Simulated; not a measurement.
Reactions of CH6O2SSi, SMILES `C[Si](O)(O)S`.

Program: an electronic-structure code. Geometries: PBE0-D4/def2-TZVP. ΔE: electronic, gas phase. CCSD(T)/CBS adds triple-zeta CCSD(T) − MP2 to the extrapolated MP2 energy (def2 sets, frozen cores). This one scheme is used for every species, atoms too. For atomizations the MP2-based limit and the directly extrapolated one differ by several kJ/mol either way, and by 10 to 25 for some Ge, Se and Sn compounds, so smaller differences from it don't rank the levels. No spin–orbit coupling; open shells (•) take unrestricted orbitals. Spin–orbit coupling would lower the free atoms: a little for C, O, S, Si. Each species was taken in one conformer, which may not be the lowest.

Order these by ΔE at CCSD(T)/CBS, lowest first. (An estimate is asked.)
A. `C[Si](O)(O)S` + ethylene → `C=C[Si](O)(O)S` + CH₄
B. `C[Si](O)(O)S` + H₂ → `C[SiH](O)S` + H₂O
C. `C[Si](O)(O)S` → C• + 6 H• + 2 O• + S• + Si•
D. `C[Si](O)(O)S` + H–F → `O[Si](O)(F)S` + CH₄
E. `C[Si](O)(O)S` → `O[Si]O` + CH₃SH
F. `C[Si](O)(O)S` → CH₃OH + `O[Si]S`
G. `C[Si](O)(O)S` + `CN(C)[SiH]` → `C[Si]N(C)C` + `O[SiH](O)S`
H. `C[Si](O)(O)S` → `[SH]`• + `C[Si](O)O`•

D (-147.3 kJ/mol), A (-5.0 kJ/mol), G (+18.9 kJ/mol), B (+90.7 kJ/mol), E (+266.0 kJ/mol), F (+366.4 kJ/mol), H (+417.4 kJ/mol), C (+4197.7 kJ/mol).

Largest T1 diagnostic: 0.015, for `O[Si]S`.

Wall times of runs on species here (2 to 14 atoms): PBE0-D4/def2-TZVP relaxation (18 runs), 0.15 to 68 s each on 2 to 4 threads, plus one NVIDIA H100 GPU for one of the runs; PBE0-D4/def2-TZVP vibrational analysis (17 runs), 0.15 s to 3.1 min each on 2 to 4 threads. They ran on various AMD EPYC, Arm Neoverse and Intel Xeon processors (where recorded). Some hosts and some GPUs were shared with other jobs. The program was a development build.
